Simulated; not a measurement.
The mean radii <r> (bohr) of the occupied orbitals of an atom or ion are listed with their occupations. All-electron calculation, Dirac Kohn-Sham, LDA (Slater exchange, Perdew-Wang correlation), spin-unpolarised, spherical densities, point nucleus. Program: a radial shooting solver on a logarithmic mesh with Libxc functionals.

orbital  occ.      <r>
1s1/2       2  0.01178
2s1/2       2  0.04855
2p1/2       2  0.03876
2p3/2       4  0.05032
3s1/2       2   0.1272
3p1/2       2   0.1188
3p3/2       4   0.1395
3d3/2       4   0.1196
3d5/2       6   0.1255
4s1/2       2   0.2743
4p1/2       2   0.2712
4p3/2       4   0.3106
4d3/2       4   0.3039
4d5/2       6   0.3150
4f5/2       6   0.2971
4f7/2       8   0.3025
5s1/2       2   0.5555
5p1/2       2   0.5719
5p3/2       4   0.6546
5d3/2       4   0.7140
5d5/2       6   0.7423
6s1/2       2    1.230
6p1/2       2    1.375
6p3/2       4    1.678
5f5/2       6    1.072
5f7/2       7    1.123
7s1/2       2    3.751

Name the element and its charge. Open shells, if any, fill j = l - 1/2 first.

Answer. Z = 101, mendelevium, charge 0: Md in [Rn] 5f13 7s2. The 1s radius gives Z: for a bare nucleus <r> = (2 gamma + 1)/(2Z) with gamma = sqrt(1 - (Z/c)^2), 0.01164 bohr for Z = 101, and screening makes it slightly larger (0.01178 here). The occupations add up to 101, and the charge is Z minus that.

Time and hardware: the calculation behind this needed 0.31 s of wall time on one thread (processor not recorded).
